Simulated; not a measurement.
Am88+, 7 electrons, occupied as [He] 2s2 2p3 (the NIST ground configuration).

All-electron calculation, Dirac Kohn-Sham, LB94 model potential, spin-unpolarised, spherical densities, finite nucleus; open shells fill j = l - 1/2 first; Fermi nuclear charge, rms radius 5.9048 fm. Program: a radial shooting solver on a logarithmic mesh with Libxc functionals.

Energy parts (eV):
| part | energy |
|---|---|
| kinetic | 622183.39 |
| electron-nucleus | -1086517.13 |
| Hartree | 17909.02 |
(The LB94 potential has no energy functional, so no total or exchange-correlation energy is given.)

Orbitals (lengths in bohr, moments of r in powers of bohr):
\begin{tabular}{lrrrrr}
orbital & occ. & eigenvalue (eV) & <r> & <r^2> & small-component weight \\ \hline
1s1/2 & 2 & -136535.2 & 0.01298 & 0.0002375 & 1.38e-01 \\
2s1/2 & 2 & -33742.46 & 0.05250 & 0.003329 & 3.40e-02 \\
2p1/2 & 2 & -33259.95 & 0.04205 & 0.002245 & 3.41e-02 \\
2p3/2 & 1 & -28454.28 & 0.05214 & 0.003297 & 2.89e-02 \\
\end{tabular}

The highest occupied level is 2p3/2 at -28454 eV. Summed over all electrons, <r^2> = 0.01492 bohr^2, which gives a Langevin (diamagnetic) susceptibility term of -0.0118 x 10^-6 cm^3/mol.

Run time: the calculation behind this took 0.02 s of wall time on one thread (processor not recorded).
